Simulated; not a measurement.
Ionisation ladder of hafnium, from Hf I to Hf V. Each ion is in the ground configuration listed by NIST, and IE = E(next ion) - E(this ion). Method: scalar-relativistic Kohn-Sham, LDA (Slater exchange, Perdew-Wang correlation), spin-polarised, spherical densities, finite nucleus; open shells are filled with parallel spins first (spin-orbit coupling, left out, can overturn this in heavy ions); Fermi nuclear charge, rms radius 5.347 fm; computed with a radial shooting solver on a logarithmic mesh with Libxc functionals.

| species | configuration | IE, Delta-SCF (eV) | <r> HOMO (bohr) | IE, NIST (eV) | kind | error (eV) |
|---|---|---|---|---|---|---|
| Hf I | [Xe] 4f14 5d2 6s2 | 7.058 | 2.45 | 6.825 | exp. | +0.233 |
| Hf II | [Xe] 4f14 5d1 6s2 | 15.441 | 2.15 | 14.61 | theory | +0.831 |
| Hf III | [Xe] 4f14 5d2 | 22.561 | 2.10 | 22.55 | theory | +0.011 |
| Hf IV | [Xe] 4f14 5d1 | 33.332 | 1.93 | 33.37 | semi-emp. | -0.038 |
| Hf V | [Xe] 4f14 | 69.895 | 0.669 | 68.37 | semi-emp. | +1.525 |

Reference values: NIST Atomic Spectra Database (exp. = measured, semi-emp. = semi-empirical, theory = theoretical value adopted there). The ionisation energy per charge of the ion left behind rises most, in proportion, at Hf V ([Xe] 4f14), from 8.333 to 13.979 eV. Against the entries that are not theoretical the mean signed error is +1.8 % and the largest +3.4 %. Open shells are spherical and high-spin; term and fine-structure splittings are not resolved. Spin-orbit splitting is averaged out at the scalar-relativistic level.

Run times: 6 timed runs behind this needed 0.23 to 2.9 s of wall time each (median 0.27 s), on one thread (processor not recorded).
